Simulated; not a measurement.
A set of 12 reactions (hydrogenolysis), with CCSD(T)/CBS values in kJ/mol:

| reaction | ΔE |
| --- | --- |
| `N[Si](N)(O)[SiH3]` + H₂ → `N[SiH](N)[SiH3]` + H₂O | 96.5 |
| `C=NB(C)[SiH3]` + H₂ → `CB[SiH3]` + `C=N` | 104.0 |
| `CCOBF` + H₂ → `COBF` + CH₄ | -54.3 |
| `OC[SiH](F)F` + H₂ → `OC[SiH2]F` + H–F | 132.0 |
| `ClC[SiH2]Cl` + H₂ → `C[SiH2]Cl` + HCl | -96.9 |
| `N[SiH](Br)C=O` + H₂ → `O=C[SiH2]Br` + NH₃ | 48.5 |
| `C[SiH2][Se]C` + H₂ → `C[Se][SiH3]` + CH₄ | -21.6 |
| `C[CH2][Al]([NH2])[OH]` + H₂ → `C[CH2][AlH][OH]` + NH₃ | 74.8 |
| `C[O][SnH]([OH])[Cl]` + H₂ → `[OH][SnH2][Cl]` + CH₃OH | 13.3 |
| `C[O][Zn][OH]` + H₂ → `C[O][ZnH]` + H₂O | 9.7 |
| `CC[Se]C` + H₂ → `CC[SeH]` + CH₄ | -68.1 |
| `CO[CH2][GaH][OH]` + H₂ → `[OH][GaH2]` + `COC` | -38.9 |

Computed with an electronic-structure code on PBE0-D4/def2-TZVP structures; ΔE is electronic, products minus reactants. CBS: MP2 limit from def2 TZ/QZ plus the TZ coupled-cluster correction, frozen cores. This one scheme is used for every species. DFT in def2-TZVPP. B3LYP here is the variant with VWN-RPA as its local correlation; programs differ in this. Elements past krypton have def2 core potentials. For Br, Ga, Se, Sn outer-core shells are correlated without core-valence functions, which leaves a few kJ/mol of doubt a bond. Scalar relativity is left out up to krypton. Each species was taken in one conformer, which may not be the lowest.

**Question.** Give the mean, mean absolute and largest difference (level minus CCSD(T)/CBS, kJ/mol) for: PBE-D4, PBE0-D4, ωB97X-V, ωB97M-V, B2PLYP, PBE, B3LYP, MP2/def2-TZVPP, CCSD/def2-TZVPP, MP2/def2-QZVPP, SCS-MP2/def2-QZVPP, HF/CBS(def2), MP2/CBS(def2), CCSD/CBS(def2). (An estimate is asked.)

**Answer.** The calculation gave: 
```tsv
level	mean	mean absolute	largest
PBE-D4	0.7	5.1	23.8
PBE0-D4	-3.9	5.7	-14.1
ωB97X-V	-3.1	3.5	-8.6
ωB97M-V	-2.0	3.7	-9.8
B2PLYP	-3.7	4.9	-10.3
PBE	-4.2	7.3	17.0
B3LYP	-8.3	8.8	-16.2
MP2/def2-TZVPP	3.5	3.5	8.4
CCSD/def2-TZVPP	-6.9	6.9	-13.1
MP2/def2-QZVPP	5.2	5.2	9.6
SCS-MP2/def2-QZVPP	0.4	2.2	-5.3
HF/CBS(def2)	-19.8	20.2	-40.4
MP2/CBS(def2)	6.1	6.1	10.5
CCSD/CBS(def2)	-4.3	4.3	-8.7
```

The largest T1 diagnostic in the set is 0.017, for `C[O][Zn][OH]` (customary mark 0.02).

CCSD(T)/CBS is a level of theory with its own doubt, and the functionals carry their triple-zeta basis error, so these figures describe this set and don't rank the functionals.

Wall-clock times of runs on species here (2 to 13 atoms): PBE-D4/def2-TZVPP single point (33 runs), 0.1 to 5.5 s each on 2 to 4 threads, plus one NVIDIA H100 GPU for one of the runs; B97M-V/def2-TZVPP single point (27 runs), 0.15 to 22 s each on 2 to 4 threads; PBE0-D4/def2-TZVP relaxation (33 runs), 0.15 to 80 s each on 2 to 4 threads, plus one NVIDIA H100 GPU for 2 of the runs; PBE0-D4/def2-TZVP vibrational analysis (27 runs), 0.15 s to 4 min each on 2 to 4 threads. They ran on various AMD EPYC, Arm Neoverse and Intel Xeon processors (where recorded). Some hosts and some GPUs were shared, and the program was a development build.
